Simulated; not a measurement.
The americium ion Am68+, configuration [Ar] 3d9.

Method: non-relativistic Kohn-Sham, LB94 model potential, spin-polarised, spherical densities, point nucleus; open shells are filled with parallel spins first (spin-orbit coupling, left out, can overturn this in heavy ions); relativity is left out, which matters for an element this heavy; computed with a radial shooting solver on a logarithmic mesh with Libxc functionals.

Energy parts (eV):
part                   energy
kinetic             636368.72
electron-nucleus  -1354315.51
Hartree              89505.28
(The LB94 potential has no energy functional, so no total or exchange-correlation energy is given.)

Orbitals (lengths in bohr, moments of r in powers of bohr; <r^-3> diverges for s and p1/2):
| orbital | occ. | eigenvalue (eV) | <r^-3> | <r^2> | <r^4> | <1/r> |
|---|---|---|---|---|---|---|
| 1s up | 1 | -112197.0 | - | 0.0003376 | 2.867e-07 | 94.49 |
| 1s down | 1 | -112197.3 | - | 0.0003377 | 2.867e-07 | 94.49 |
| 2s up | 1 | -23269.30 | - | 0.005133 | 0.00004384 | 22.52 |
| 2s down | 1 | -23267.69 | - | 0.005131 | 0.00004381 | 22.52 |
| 2p up | 3 | -22713.67 | 31440 | 0.003760 | 0.00002703 | 22.57 |
| 2p down | 3 | -22713.07 | 31440 | 0.003759 | 0.00002701 | 22.57 |
| 3s up | 1 | -8950.144 | - | 0.02921 | 0.001240 | 9.151 |
| 3s down | 1 | -8944.488 | - | 0.02923 | 0.001241 | 9.147 |
| 3p up | 3 | -8690.041 | 7619 | 0.02643 | 0.001056 | 9.119 |
| 3p down | 3 | -8683.953 | 7612 | 0.02644 | 0.001057 | 9.116 |
| 3d up | 5 | -8221.633 | 1397 | 0.01968 | 0.0006460 | 9.052 |
| 3d down | 4 | -8215.336 | 1398 | 0.01969 | 0.0006466 | 9.052 |

The highest occupied level is 3d down at -8215.3 eV. The spin density at the nucleus is -1.52 e/bohr^3 (1s 1.00, 2s -10.15, 3s 7.62).

The calculation behind this needed 0.11 s of wall time on one thread (processor not recorded).
